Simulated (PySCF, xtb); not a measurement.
1-chloro-1-fluoroethene (C₂H₂ClF), SMILES C=C(F)Cl.

Harmonic wavenumbers (cm⁻¹) from GFN2-xTB in xtb at its own minimum, in rising order: 332, 388, 481, 652, 700, 852, 923, 1104, 1343, 1701, 3135, 3187.

**Question.** What does TPSSh-D3(BJ)/def2-SVP in PySCF 2.14.0 give at its own minimum? (An estimate is asked for; the answer gives what the named calculation found.)

**Answer.** 368, 429, 536, 691, 718, 839, 957, 1210, 1394, 1723, 3186, 3302. Paired by order, the mean absolute difference is 49 cm⁻¹ and the zero-point energies are 21.2 and 21.9 kcal/mol.
